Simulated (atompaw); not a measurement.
# Pseudopotential generation for mercury: PAW (atompaw), PBEsol, scalar-relativistic.

* Element: Hg (Z = 80)
* Generator: atompaw 4.2.0.5
* Type: PAW
* Functional: PBEsol
* Relativity: scalar-relativistic
* Frozen core: [Kr] 4d10
* Valence charge: 34
* Reference configuration: 4f14 5s2 5p6 5d10 6s2 6p0
* Partial waves: 5s (bound): rc 1.50 bohr; 6s (bound): rc 1.85 bohr; 5p (bound): rc 1.70 bohr; 6p (bound, empty): rc 1.45 bohr; 5d (bound): rc 1.85 bohr; 5d channel at 0.15 Ry: rc 1.85 bohr; 4f (bound): rc 0.50 bohr; 4f channel at -2.3 Ry: rc 0.50 bohr
* Local potential: bessel scheme, radius 1.60 bohr
* Core correction: smooth core density matched at 1.00 bohr
* Augmentation charge: besselshape compensation charge, radius 1.65 bohr; PAW radius 1.85 bohr; waves and projectors: modrrkj vanderbiltortho

All-electron outer shells of the reference configuration (PBEsol, scalar-relativistic, ld1.x):

```tsv
shell	level (eV)	outermost node (bohr)	outermost maximum (bohr)
4p	-576.42	0.22	0.39
4d	-348.59	0.20	0.40
5s	-118.25	0.47	0.82
4f	-95.96	–	0.37
5p	-66.53	0.51	0.93
5d	-9.88	0.55	1.17
6s	-6.87	1.08	2.21
6p	-0.99	1.28	3.26
```

What the tests gave:

- Lowest eigenvalue of the overlap operator: 0.01 (d channel)
- Overlap eigenvalues printed by atompaw (projector basis): 0.00485, 0.237, 0.562, 1.9, 3.43, 13.9, 76.6, 80.2
- Share of each valence orbital outside the PAW sphere: 5s 1 %, 6s 81 %, 5p 3 %, 6p 97 %, 5d 24 %, 4f 0 %

A Bessel basis up to 400 Ry misses an occupied level by 0.07 Ry, so cutoffs and ghosts were not judged.

Generation and tests took about 13 s on one core of a shared server CPU.
